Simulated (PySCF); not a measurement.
**Telling isomers of C$_{8}$H$_{5}$N$_{3}$ apart by NMR**

One conformer, one averaged value for each set of equivalent atoms, no relativistic terms, no solvent model. PBE0/pcSseg-1 with gauge-including orbitals; structure optimised with GFN2-xTB; PySCF.

Chemical shifts δ = σref − σ; ¹H, ¹³C vs TMS, all at this level. Where no couplings were computed, multiplicities follow the n + 1 count of equivalent neighbours, and m marks all less simple cases (inequivalent or close neighbours, rings, F or P nearby). Shifts are as computed. Against solution values, carbons near 30 ppm lie about +3 ppm off and those near 130 ppm about +5 ppm. Of 1211 compounds with measured shifts, 218 miss one by over three times the rms of a fit or turn the order of signals round; such compounds aren't used in these exercises.

(1) Tabulate the signals of `C=C(C#N)C/C(C#N)=C\C#N`, `C#Cc1cccc2cnnn12` and their relative energies.

(2) What is the quickest way to tell C=C(C#N)C/C(C#N)=C\C#N from C#Cc1cccc2cnnn12?

## Answers

(1) 
| SMILES | carbon types | δC | δH | E rel. (kcal/mol) |
| --- | --- | --- | --- | --- |
| C=C(C#N)C/C(C#N)=C\C#N | 5×C 1×CH 2×CH2 | 145.0, 139.4, 124.2, 123.1, 121.7, 121.5, 119.3, 45.2 | 6.50 (m, 1H), 6.40 (m, 1H), 6.12 (s, 1H), 3.50 (s, 2H) | 0.0 |
| C#Cc1cccc2cnnn12 | 3×C 5×CH | 141.0, 130.5, 128.2, 127.2, 124.3, 123.4, 100.8, 80.2 | 8.30 (m, 1H), 8.01 (d, 1H), 7.50 (m, 1H), 7.37 (m, 1H), 3.62 (s, 1H) | 6.0 |

Energies are electronic energies at PBE0/pcSseg-1 on these geometries, without zero-point or thermal terms, each for the one conformer computed, which needn't be the lowest.

(2) Both give the same number of carbon signals, but DEPT or the intensities differ. The first has a terminal =CH2 carbon at 145.0 ppm, the second an alkyne carbon (C) at 80.2 ppm. Their most deshielded carbons lie at 145.0 and 141.0 ppm. In the proton spectra the most deshielded non-exchanging signals are 6.50 (m, 1H) and 8.30 (m, 1H).

Run times: of two timed runs behind this (PBE0/pcSseg-1 NMR shielding; inputs of 16 atoms), the shorter needed 31 s of wall time and the longer 67 s, on one thread (processor not recorded).
